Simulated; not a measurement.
These are PBE-D3(BJ)/def2-SVP run with values and carry that method's errors. No frequencies were computed at this level.

Input:
```yaml
crystal:
  periodic: [false, false, false]
  atoms:
    - { symbol: Si, position_ang: [-0.04716, 0.051364, -0.219127] }
    - { symbol: Si, position_ang: [-1.446031, -1.358864, 1.15405] }
    - { symbol: Si, position_ang: [-1.432104, 1.497046, -1.576087] }
    - { symbol: Si, position_ang: [1.352989, -1.307049, -1.660019] }
    - { symbol: Si, position_ang: [1.335444, 1.394056, 1.233405] }
    - { symbol: Si, position_ang: [-2.802765, -2.571059, -0.403395] }
    - { symbol: Si, position_ang: [-2.798607, 0.100294, -2.930633] }
    - { symbol: Si, position_ang: [-2.769352, 0.044234, 2.554172] }
    - { symbol: Si, position_ang: [-2.746773, 2.787198, -0.067923] }
    - { symbol: Si, position_ang: [-0.112258, -2.588141, -3.030322] }
    - { symbol: Si, position_ang: [-0.004317, -2.749303, 2.449684] }
    - { symbol: Si, position_ang: [0.02571, 2.875128, -2.853408] }
    - { symbol: Si, position_ang: [-0.083515, 2.70652, 2.62568] }
    - { symbol: Si, position_ang: [2.666633, -2.700234, -0.240627] }
    - { symbol: Si, position_ang: [2.710314, 0.188233, -2.920161] }
    - { symbol: Si, position_ang: [2.6858, -0.098621, 2.51499] }
    - { symbol: Si, position_ang: [2.605708, 2.798837, -0.229392] }
    - { symbol: Si, position_ang: [-4.229102, -1.304866, -1.740072] }
    - { symbol: Si, position_ang: [-4.112112, 1.526548, 1.348554] }
    - { symbol: Si, position_ang: [-1.520556, -3.97478, -1.787827] }
    - { symbol: Si, position_ang: [-1.581901, -1.319269, -4.327237] }
    - { symbol: Si, position_ang: [-1.504684, 1.419483, 3.955714] }
    - { symbol: Si, position_ang: [-1.474274, 4.108266, 1.379146] }
    - { symbol: Si, position_ang: [1.435233, -4.085648, 1.183727] }
    - { symbol: Si, position_ang: [1.43285, -1.551307, 3.845554] }
    - { symbol: Si, position_ang: [1.406884, 1.604428, -4.240634] }
    - { symbol: Si, position_ang: [1.440029, 4.259748, -1.619924] }
    - { symbol: Si, position_ang: [4.04127, -1.467951, 1.192509] }
    - { symbol: Si, position_ang: [4.056812, 1.612214, -1.648089] }
    - { symbol: H, position_ang: [-3.598652, 1.018514, -3.766162] }
    - { symbol: H, position_ang: [-3.61144, -0.852159, 3.377482] }
    - { symbol: H, position_ang: [-3.599278, 3.664991, -0.897587] }
    - { symbol: H, position_ang: [0.747175, -3.421579, -3.896679] }
    - { symbol: H, position_ang: [-0.874799, -3.617751, 3.279832] }
    - { symbol: H, position_ang: [-0.854488, 3.711056, -3.694913] }
    - { symbol: H, position_ang: [0.806135, 3.512857, 3.491914] }
    - { symbol: H, position_ang: [3.512109, -3.546131, -1.109496] }
    - { symbol: H, position_ang: [3.5751, -0.655941, -3.770912] }
    - { symbol: H, position_ang: [3.545027, 0.730521, 3.394891] }
    - { symbol: H, position_ang: [-5.000175, -2.122392, -2.695913] }
    - { symbol: H, position_ang: [-5.291053, -0.559594, -1.056509] }
    - { symbol: H, position_ang: [-5.250734, 0.892015, 0.681287] }
    - { symbol: H, position_ang: [-4.779985, 2.432593, 2.303066] }
    - { symbol: H, position_ang: [-2.377546, -4.778395, -2.682574] }
    - { symbol: H, position_ang: [-0.805546, -5.038485, -1.065029] }
    - { symbol: H, position_ang: [-2.51887, -2.243754, -4.993747] }
    - { symbol: H, position_ang: [-0.943402, -0.664692, -5.471432] }
    - { symbol: H, position_ang: [-2.405256, 2.309209, 4.710028] }
    - { symbol: H, position_ang: [-0.814202, 0.704247, 5.032281] }
    - { symbol: H, position_ang: [-2.363871, 4.848407, 2.293093] }
    - { symbol: H, position_ang: [-0.752733, 5.190171, 0.70523] }
    - { symbol: H, position_ang: [0.775361, -5.214329, 0.520445] }
    - { symbol: H, position_ang: [2.354685, -4.781726, 2.104464] }
    - { symbol: H, position_ang: [0.766364, -0.895413, 4.973362] }
    - { symbol: H, position_ang: [2.338692, -2.489698, 4.532668] }
    - { symbol: H, position_ang: [0.674929, 0.870045, -5.275928] }
    - { symbol: H, position_ang: [2.275704, 2.482119, -5.042333] }
    - { symbol: H, position_ang: [0.732781, 5.390027, -1.010027] }
    - { symbol: H, position_ang: [2.343314, 4.945063, -2.565969] }
    - { symbol: H, position_ang: [4.82784, -2.366735, 2.056148] }
    - { symbol: H, position_ang: [5.096291, -0.726011, 0.495021] }
    - { symbol: H, position_ang: [5.198332, 0.946338, -1.002011] }
    - { symbol: H, position_ang: [4.760593, 2.542938, -2.555474] }
    - { symbol: O, position_ang: [-3.92071, -3.437384, 0.434434] }
    - { symbol: C, position_ang: [-3.682048, -4.494734, 1.296801] }
    - { symbol: H, position_ang: [-3.090413, -5.271538, 0.803753] }
    - { symbol: H, position_ang: [-4.639841, -4.915087, 1.60499] }
    - { symbol: H, position_ang: [-3.1366, -4.154221, 2.181781] }
    - { symbol: O, position_ang: [3.414702, 3.889664, 0.696978] }
    - { symbol: C, position_ang: [4.325106, 3.618724, 1.704742] }
    - { symbol: H, position_ang: [3.825358, 3.142366, 2.553677] }
    - { symbol: H, position_ang: [4.770862, 4.558095, 2.033407] }
    - { symbol: H, position_ang: [5.115312, 2.950884, 1.349816] }
basis:
  gaussian: { orbitals: def2-svp }
hamiltonian:
  xc: pbe
  dispersion: d3bj
relax:
  max_steps: 150
  f_tol: 0.02
scf:
  lower_state_search: "off"
```

Output:

```
[...]
8606 factors; their error is unknown
mean field evaluation 1: about -235061.2454 eV, gradient 8.4e1 eV
mean field evaluation 2: about -234770.6640 eV, gradient 3.0e2 eV
mean field evaluation 4: about -235076.0411 eV, gradient 3.4e1 eV
mean field evaluation 8: about -235079.9343 eV, gradient 7.5e-1 eV
mean field evaluation 16: about -235079.0055 eV, gradient 6.4e-2 eV
mean field -235079.00550456 eV, -8638.9941100195 hartree, gradient 4.9e-6 eV, S^2 0.000000; 0 other end points of the search recorded, 0 dependent functions left out
reference -235079.00560650 eV, -8638.9941137657 hartree; 237, 237 occupied and 541, 541 virtual orbitals, 8606 factors
relax step   1: F+E_penalty+E_count = -235084.52823118 eV  Δ(F+E_penalty+E_count) = +0.000e0 eV  max|allowed force component| = 1.352e0 eV/Å  Δτ_max = 0.0000 Å  (27 SCF iters, accepted)
these checks for a lower state are left out or cut short: stability, starts, cluster_reference, orbital_swaps, neighbouring_geometries, increment
8606 factors; their error is unknown
mean field evaluation 32: about -235080.2825 eV, gradient 2.4e1 eV
mean field -235079.94892506 eV, -8639.0287800834 hartree, gradient 2.8e-6 eV, S^2 0.000000; 0 other end points of the search recorded, 0 dependent functions left out
reference -235079.94902743 eV, -8639.0287838457 hartree; 237, 237 occupied and 541, 541 virtual orbitals, 8606 factors
relax step   2: F+E_penalty+E_count = -235085.52868765 eV  Δ(F+E_penalty+E_count) = -1.000e0 eV  max|allowed force component| = 8.850e-1 eV/Å  Δτ_max = 0.1938 Å  (26 SCF iters, accepted)
these checks for a lower state are left out or cut short: stability, starts, cluster_reference, orbital_swaps, neighbouring_geometries, increment
8606 factors; their error is unknown
mean field -235080.18092859 eV, -8639.0373060559 hartree, gradient 2.2e-6 eV, S^2 0.000000; 0 other end points of the search recorded, 0 dependent functions left out
reference -235080.18103100 eV, -8639.0373098194 hartree; 237, 237 occupied and 541, 541 virtual orbitals, 8606 factors
relax step   3: F+E_penalty+E_count = -235085.73793570 eV  Δ(F+E_penalty+E_count) = -2.092e-1 eV  max|allowed force component| = 4.446e-1 eV/Å  Δτ_max = 0.0812 Å  (22 SCF iters, accepted)
these checks for a lower state are left out or cut short: stability, starts, cluster_reference, orbital_swaps, neighbouring_geometries, increment
8606 factors; their error is unknown
mean field -235080.20312305 eV, -8639.0381216874 hartree, gradient 1.9e-6 eV, S^2 0.000000; 0 other end points of the search recorded, 0 dependent functions left out
reference -235080.20322519 eV, -8639.0381254410 hartree; 237, 237 occupied and 541, 541 virtual orbitals, 8606 factors
relax step   4: F+E_penalty+E_count = -235085.77332725 eV  Δ(F+E_penalty+E_count) = -3.539e-2 eV  max|allowed force component| = 1.159e-1 eV/Å  Δτ_max = 0.1159 Å  (21 SCF iters, accepted)
these checks for a lower state are left out or cut short: stability, starts, cluster_reference, orbital_swaps, neighbouring_geometries, increment
8606 factors; their error is unknown
mean field -235080.20171262 eV, -8639.0380698550 hartree, gradient 1.7e-6 eV, S^2 0.000000; 0 other end points of the search recorded, 0 dependent functions left out
reference -235080.20181467 eV, -8639.0380736053 hartree; 237, 237 occupied and 541, 541 virtual orbitals, 8606 factors
relax step   5: F+E_penalty+E_count = -235085.77998369 eV  Δ(F+E_penalty+E_count) = -6.656e-3 eV  max|allowed force component| = 3.157e-2 eV/Å  Δτ_max = 0.0515 Å  (22 SCF iters, accepted)
these checks for a lower state are left out or cut short: stability, starts, cluster_reference, orbital_swaps, neighbouring_geometries, increment
8606 factors; their error is unknown
mean field evaluation 64: about -235080.2031 eV, gradient 4.3e-4 eV
mean field -235080.20306750 eV, -8639.0381196460 hartree, gradient 1.7e-6 eV, S^2 0.000000; 0 other end points of the search recorded, 0 dependent functions left out
reference -235080.20316954 eV, -8639.0381233959 hartree; 237, 237 occupied and 541, 541 virtual orbitals, 8606 factors
relax step   6: F+E_penalty+E_count = -235085.78178891 eV  Δ(F+E_penalty+E_count) = -1.805e-3 eV  max|allowed force component| = 1.392e-2 eV/Å  Δτ_max = 0.0442 Å  (22 SCF iters, accepted)
these checks for a lower state are left out or cut short: stability, starts, cluster_reference, orbital_swaps, neighbouring_geometries, increment
8606 factors; their error is unknown
mean field -235080.20075186 eV, -8639.0380345478 hartree, gradient 1.7e-6 eV, S^2 0.000000; 0 other end points of the search recorded, 0 dependent functions left out
reference -235080.20085387 eV, -8639.0380382966 hartree; 237, 237 occupied and 541, 541 virtual orbitals, 8606 factors
relax step   7: F+E_penalty+E_count = -235085.78272501 eV  Δ(F+E_penalty+E_count) = -9.361e-4 eV  max|allowed force component| = 3.015e-2 eV/Å  Δτ_max = 0.0693 Å  (21 SCF iters, accepted)
these checks for a lower state are left out or cut short: stability, starts, cluster_reference, orbital_swaps, neighbouring_geometries, increment
8606 factors; their error is unknown
mean field -235080.20017954 eV, -8639.0380135154 hartree, gradient 1.8e-6 eV, S^2 0.000000; 0 other end points of the search recorded, 0 dependent functions left out
reference -235080.20028155 eV, -8639.0380172643 hartree; 237, 237 occupied and 541, 541 virtual orbitals, 8606 factors
relax step   8: F+E_penalty+E_count = -235085.78284022 eV  Δ(F+E_penalty+E_count) = -1.152e-4 eV  max|allowed force component| = 2.491e-2 eV/Å  Δτ_max = 0.0307 Å  (22 SCF iters, accepted)
these checks for a lower state are left out or cut short: stability, starts, cluster_reference, orbital_swaps, neighbouring_geometries, increment
8606 factors; their error is unknown
mean field -235080.20066161 eV, -8639.0380312312 hartree, gradient 3.0e-6 eV, S^2 0.000000; 0 other end points of the search recorded, 0 dependent functions left out
reference -235080.20076363 eV, -8639.0380349802 hartree; 237, 237 occupied and 541, 541 virtual orbitals, 8606 factors
relax step   9: F+E_penalty+E_count = -235085.78312319 eV  Δ(F+E_penalty+E_count) = -2.830e-4 eV  max|allowed force component| = 1.717e-2 eV/Å  Δτ_max = 0.0126 Å  (15 SCF iters, accepted)
Total energy: -235085.78322520 eV, -8639.2431866592 hartree
Atom 0 at    -0.060613     0.070242    -0.223515 Å, force    -0.001250     0.000582    -0.002279 eV/Å
Atom 1 at    -1.437272    -1.320270     1.090026 Å, force    -0.001707    -0.000565     0.003733 eV/Å
Atom 2 at    -1.411264     1.467926    -1.548390 Å, force    -0.000551    -0.000455    -0.000687 eV/Å
Atom 3 at     1.289695    -1.258003    -1.615478 Å, force     0.001035    -0.001766    -0.001641 eV/Å
Atom 4 at     1.310659     1.401880     1.154562 Å, force     0.001439     0.001691     0.001890 eV/Å
Atom 5 at    -2.854603    -2.603017    -0.315664 Å, force    -0.005088    -0.006875    -0.004300 eV/Å
Atom 6 at    -2.786895     0.169107    -2.953799 Å, force     0.000743    -0.000845    -0.001870 eV/Å
Atom 7 at    -2.776588     0.005526     2.506378 Å, force     0.000453     0.004398    -0.001076 eV/Å
Atom 8 at    -2.744031     2.806314    -0.133787 Å, force    -0.000863     0.000727     0.001762 eV/Å
Atom 9 at    -0.089512    -2.566301    -3.011227 Å, force    -0.001339     0.001008    -0.000486 eV/Å
Atom 10 at    -0.060937    -2.710570     2.413608 Å, force    -0.000226    -0.001762    -0.002120 eV/Å
Atom 11 at    -0.064910     2.835692    -2.916760 Å, force     0.001835    -0.000115    -0.000643 eV/Å
Atom 12 at    -0.033004     2.696866     2.594661 Å, force    -0.004289    -0.000177     0.000116 eV/Å
Atom 13 at     2.639062    -2.683728    -0.308957 Å, force    -0.000923     0.000449     0.001434 eV/Å
Atom 14 at     2.675265     0.141260    -2.913318 Å, force     0.001108     0.001444     0.000601 eV/Å
Atom 15 at     2.685791    -0.018219     2.448501 Å, force    -0.001191    -0.001432    -0.000625 eV/Å
Atom 16 at     2.611360     2.867827    -0.183170 Å, force     0.005939     0.005087     0.000106 eV/Å
Atom 17 at    -4.185970    -1.302344    -1.756359 Å, force    -0.000294     0.001050    -0.000871 eV/Å
Atom 18 at    -4.118023     1.522755     1.295036 Å, force     0.000244    -0.001637    -0.001008 eV/Å
Atom 19 at    -1.572832    -3.943387    -1.791352 Å, force     0.002500    -0.003587    -0.000616 eV/Å
Atom 20 at    -1.545067    -1.275378    -4.345970 Å, force    -0.000765    -0.002159    -0.000729 eV/Å
Atom 21 at    -1.514641     1.418346     3.913644 Å, force     0.000893    -0.001002     0.002325 eV/Å
Atom 22 at    -1.481413     4.108138     1.379441 Å, force     0.001206     0.000917    -0.002578 eV/Å
Atom 23 at     1.384168    -4.067015     1.133821 Å, force     0.000338    -0.002020     0.000592 eV/Å
Atom 24 at     1.432606    -1.504136     3.782304 Å, force    -0.000297     0.000216     0.000199 eV/Å
Atom 25 at     1.431433     1.614355    -4.272626 Å, force    -0.000413    -0.001321    -0.003597 eV/Å
Atom 26 at     1.362696     4.219154    -1.651572 Å, force    -0.000603     0.001187    -0.001289 eV/Å
Atom 27 at     4.027652    -1.478118     1.169324 Å, force     0.004160     0.000257    -0.000729 eV/Å
Atom 28 at     4.007936     1.606016    -1.621806 Å, force     0.002008    -0.002069    -0.001481 eV/Å
Atom 29 at    -3.625970     1.096981    -3.802076 Å, force    -0.000998     0.000125     0.000936 eV/Å
Atom 30 at    -3.652345    -0.900020     3.341657 Å, force     0.000622    -0.000698     0.000319 eV/Å
Atom 31 at    -3.604510     3.710293    -0.987097 Å, force     0.000228     0.000319    -0.000132 eV/Å
Atom 32 at     0.783663    -3.428357    -3.894415 Å, force     0.000053     0.001323    -0.000752 eV/Å
Atom 33 at    -0.924914    -3.584804     3.294030 Å, force     0.000587     0.000888     0.001204 eV/Å
Atom 34 at    -0.963406     3.685984    -3.785251 Å, force     0.000105     0.000643     0.000967 eV/Å
Atom 35 at     0.862516     3.527375     3.485783 Å, force     0.000544    -0.001586    -0.000102 eV/Å
Atom 36 at     3.483668    -3.532342    -1.231722 Å, force     0.000530    -0.000787     0.001322 eV/Å
Atom 37 at     3.566743    -0.719530    -3.779368 Å, force    -0.001184     0.000294    -0.000570 eV/Å
Atom 38 at     3.566792     0.813818     3.352000 Å, force     0.000321    -0.000523    -0.000186 eV/Å
Atom 39 at    -4.812541    -2.250476    -2.750982 Å, force     0.000349     0.002013    -0.000022 eV/Å
Atom 40 at    -5.288746    -0.589450    -1.024917 Å, force     0.001222    -0.002136    -0.000214 eV/Å
Atom 41 at    -5.236387     0.839768     0.557565 Å, force     0.000665     0.001468     0.000443 eV/Å
Atom 42 at    -4.733641     2.476462     2.292248 Å, force    -0.000218    -0.000319    -0.000074 eV/Å
Atom 43 at    -2.526544    -4.558311    -2.789663 Å, force     0.000926     0.001118     0.002410 eV/Å
Atom 44 at    -0.851778    -5.070631    -1.101919 Å, force    -0.001620     0.002323    -0.001564 eV/Å
Atom 45 at    -2.525003    -2.230178    -4.987125 Å, force     0.001055     0.001021    -0.000660 eV/Å
Atom 46 at    -0.826173    -0.543254    -5.445248 Å, force    -0.002164    -0.000820     0.003252 eV/Å
Atom 47 at    -2.478866     2.383669     4.563272 Å, force    -0.000331    -0.000458     0.000415 eV/Å
Atom 48 at    -0.812015     0.664678     5.009404 Å, force    -0.001284    -0.000063    -0.000426 eV/Å
Atom 49 at    -2.458450     4.713236     2.360428 Å, force     0.001111    -0.000916    -0.000394 eV/Å
Atom 50 at    -0.748546     5.233339     0.702782 Å, force    -0.000759    -0.000961     0.001385 eV/Å
Atom 51 at     0.660193    -5.162225     0.399498 Å, force    -0.000308     0.002448     0.001543 eV/Å
Atom 52 at     2.354294    -4.716669     2.092843 Å, force     0.001029    -0.000144    -0.000600 eV/Å
Atom 53 at     0.734646    -0.805499     4.916568 Å, force     0.001394    -0.000270    -0.000429 eV/Å
Atom 54 at     2.399236    -2.501953     4.377031 Å, force    -0.000459     0.000009     0.000737 eV/Å
Atom 55 at     0.741479     0.905760    -5.405446 Å, force     0.002552     0.001756     0.003131 eV/Å
Atom 56 at     2.401693     2.607825    -4.868498 Å, force    -0.002591    -0.002423     0.002285 eV/Å
Atom 57 at     0.622189     5.312124    -0.932990 Å, force     0.001995    -0.000914    -0.000280 eV/Å
Atom 58 at     2.347898     4.858573    -2.600837 Å, force    -0.001196     0.000768    -0.000088 eV/Å
Atom 59 at     4.641873    -2.469595     2.130029 Å, force    -0.000886     0.000194    -0.001585 eV/Å
Atom 60 at     5.148772    -0.771925     0.457228 Å, force    -0.002283    -0.001132     0.000598 eV/Å
Atom 61 at     5.106596     0.877678    -0.895105 Å, force    -0.001821     0.001871     0.000153 eV/Å
Atom 62 at     4.661446     2.565706    -2.589043 Å, force     0.000233     0.001529     0.000924 eV/Å
Atom 63 at    -3.955741    -3.518803     0.593861 Å, force     0.013938     0.004170     0.007952 eV/Å
Atom 64 at    -3.558565    -4.527814     1.505800 Å, force     0.010217    -0.009002     0.001667 eV/Å
Atom 65 at    -2.836401    -5.248801     1.054272 Å, force    -0.015111     0.014906     0.009288 eV/Å
Atom 66 at    -4.461663    -5.092036     1.816853 Å, force     0.009464     0.000273     0.000527 eV/Å
Atom 67 at    -3.085131    -4.098069     2.418371 Å, force    -0.013517    -0.002261    -0.017169 eV/Å
Atom 68 at     3.486433     3.957475     0.779176 Å, force    -0.011176    -0.012525    -0.001918 eV/Å
Atom 69 at     4.379499     3.543733     1.797727 Å, force     0.016033    -0.005333     0.010343 eV/Å
Atom 70 at     3.834382     3.168724     2.694193 Å, force     0.004733     0.008299    -0.011650 eV/Å
Atom 71 at     4.989849     4.418202     2.104366 Å, force    -0.003526    -0.011088    -0.000710 eV/Å
Atom 72 at     5.073023     2.738017     1.458364 Å, force    -0.012575     0.015374     0.003595 eV/Å
Dipole moment:     0.155124    -0.172267     0.193278 e Å
Checks for a lower state left out: stability, starts, cluster_reference, orbital_swaps, neighbouring_geometries, increment
```

Cost: around 30 core-minutes (rough).
